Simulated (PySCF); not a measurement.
# C₆ coefficients of unlike pairs at UHF

Calculated with PySCF 2.14 from the dipole response of each species, C₆(A,B) = (3/π) ∫ α_A(iu) α_B(iu) du, in atomic units, from isotropic polarisabilities. For ions this is the dispersion term alone; charge-induced terms of lower order in 1/R come first.

```csv
species,configuration,basis,relativity,α (bohr³),C₆ (like pair)
Ar,[Ar] (1S),dyall-acv3z (19s12p6d4f),none,10.47,60.83
Se³⁺,[Ar] 3d10 4s2 4p1 (2P),aug-cc-pVTZ-DK (7s6p4d2f),spin-free X2C,6.949,24.07
At,[Xe] 4f14 5d10 6s2 6p5 (2P),aug-cc-pVTZ-PP with ECP60MDF (6s5p4d2f),core potential,38.14,461.3
Bi⁺,[Xe] 4f14 5d10 6s2 6p2 (3P),"aug-cc-pwCVTZ-DK3 with one added diffuse shell each of s, d, f type (12s10p9d6f1g)",spin-free X2C,27.55,259.2
```

Problem. Estimate C₆ for Bi⁺ with Ar.

Solution. The integral gives 123.3. The combination rule 2 C_A C_B / (C_A α_B/α_A + C_B α_A/α_B) gives 122.0 and the geometric mean 125.6.

No spin-orbit coupling is included, so Bi⁺, close to jj coupling, stand for model states.

The other pairs:

```
     pair     C₆
   At, Ar  162.8
 Se³⁺, Ar  38.20
 At, Se³⁺  103.5
Bi⁺, Se³⁺  78.14
  Bi⁺, At  344.8
```
